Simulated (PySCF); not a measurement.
Species: C7H14GeO.
SMILES: `[GeH2]1[C@H](C=C[C@H]1CC)OC`

The closed-shell ground state was solved at several levels (PySCF, density fitting, gas phase). Geometry: PBE0-D3(BJ)/def2-SVP, one conformer, isolated molecule. The calculation is non-relativistic and has no spin–orbit coupling, an omission that weighs most on germanium.

```json
{"level": "PBE0/pcSseg-1", "basis functions": "247", "HOMO (eV)": "-6.74", "LUMO (eV)": "0.25", "gap (eV)": "6.99", "dipole (D)": "1.02"}
{"level": "KT2/pcSseg-1", "basis functions": "247", "HOMO (eV)": "-5.54", "LUMO (eV)": "-0.84", "gap (eV)": "4.70", "dipole (D)": "0.86"}
```

Question: Estimate the row for B3LYP/def2-SVPD, a basis of 313 functions; the other rows only guide the guess.

Answer: HOMO -6.58 eV, LUMO -0.07 eV, gap 6.51 eV, dipole 1.03 D.

Question: Over all these levels, which gives the widest orbital gap and which the narrowest?

Answer: PBE0/pcSseg-1 (global hybrid, 25 % exact exchange) has the widest, 6.99 eV, and KT2/pcSseg-1 (GGA) the narrowest, 4.70 eV. The two share the basis. From the narrowest to the widest the HOMO moves by -1.20 eV and the LUMO by +1.09 eV.

Question: How far do the dipole and the HOMO energy spread over the levels?

Answer: The dipole runs from 0.86 to 1.03 D (mean 0.97 D) and the HOMO from -6.74 to -5.54 eV.

Wall time of the runs with 23 atoms in the input: PBE0/pcSseg-1 NMR shielding, 92 s; KT2/pcSseg-1 NMR shielding, 2 min; TDDFT B3LYP/def2-SVPD, 11 min. They ran on one thread of Arm Neoverse N1. The times give a sense of scale, and aren't a controlled comparison. The hosts were shared, so the times are rough.
